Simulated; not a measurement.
Species: the platinum ion Pt2+. Configuration: [Kr] 4d10 4f14 5s2 5p5.5 5d8 6s0.5 (fractional occupations, a model configuration). All-electron calculation, scalar-relativistic Kohn-Sham, BLYP, spin-polarised, spherical densities, finite nucleus; open shells are filled with parallel spins first (spin-orbit coupling, left out, can overturn this in heavy ions); Fermi nuclear charge, rms radius 5.427 fm. Program: a radial shooting solver on a logarithmic mesh with Libxc functionals.

Local quantities along the radius. ELF = 1/(1 + alpha^2) is the electron localisation function; alpha = (tau - tau_W)/tau_unif compares the Pauli kinetic energy density with that of the uniform gas (summed over spins). tau is taken from the large components.

r (bohr)	ELF	alpha
0.001175	0.999	0.02385
0.00158	0.999	0.02635
0.002142	0.999	0.03049
0.00288	0.999	0.03708
0.003872	0.998	0.04825
0.005247	0.995	0.06913
0.007055	0.988	0.1094
0.009561	0.961	0.2004
0.01285	0.856	0.4108
0.01728	0.569	0.8701
0.02342	0.339	1.396
0.03149	0.431	1.150
0.04268	0.685	0.6787
0.05738	0.724	0.6180
0.07714	0.468	1.066
0.1046	0.380	1.277
0.1406	0.668	0.7045
0.1905	0.631	0.7643
0.2561	0.277	1.615
0.3444	0.587	0.8385
0.4667	0.697	0.6597
0.6275	0.409	1.203
0.8504	0.396	1.236
1.143	0.627	0.7712
1.537	0.514	0.9718
2.083	0.297	1.539
2.801	0.143	2.453
3.796	0.038	5.062
5.103	0.004	16.55
6.861	0.000	105.7

On this mesh the ELF has minima near r = 0.023, 0.090, 0.26, 0.73 bohr, which separate the shells, and maxima near 0.049 (0.74), 0.16 (0.72), 0.40 (0.71), 1.1 (0.63).

The run behind this took 0.32 s of wall time on one thread (processor not recorded).
